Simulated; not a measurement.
Consider the formal exchange of groups at a C–C bond: `O=C(/C=C(\O)c1ccccc1)C(F)(F)F` + `CCC` → `CC(C)C(=O)/C=C(\O)c1ccccc1` + `FC(F)F`.

Calculated with an electronic-structure code (gas phase, PBE0-D4/def2-TZVP geometries, no zero-point term in ΔE). CCSD(T)/CBS is the MP2 limit (def2-TZVPP, def2-QZVPP) plus CCSD(T) − MP2 in def2-TZVPP, frozen cores. This one scheme is used for every species. Double bonds are as drawn, so ΔE can hold a change between cis and trans. One conformer a species, not always the lowest.

```csv
species,MP2/def2-SVP energy (Eh)
`O=C(/C=C(\O)c1ccccc1)C(F)(F)F`,-832.34108
`CCC`,-118.62702
`CC(C)C(=O)/C=C(\O)c1ccccc1`,-613.81159
`FC(F)F`,-337.18671
```

Problem. Work out ΔE.

Solution. ΔE = (-613.81159) + (-337.18671) − (-832.34108) − (-118.62702) = -0.03020 Eh = -19.0 kcal/mol. CCSD(T)/CBS gives -19.4 kcal/mol.

Largest T1 diagnostic among the species: 0.014.

In def2-TZVPP, CCSD(T) changes the Hartree–Fock value by −4.2 kcal/mol (the triples alone add −1.1 kcal/mol) and MP2 changes it by −6.3 kcal/mol. The D4 term adds −1.6 kcal/mol with B3LYP and −1.0 kcal/mol with PBE0; it sums over pairs of atoms, weighted by their polarisabilities, and B3LYP, whose exchange is more repulsive, gets the larger term.

B3LYP here is the variant with VWN-RPA as its local correlation; programs differ in this.

Wall times of runs on species here: CCSD(T)/def2-TZVPP single point (4 runs), 4.3 s to 2.3 min each. They ran on 2 to 11 threads of AMD EPYC 7R13 or Arm Neoverse V2 (where recorded), plus one NVIDIA H100 GPU for 2 of the runs. Some shared hosts; development build.
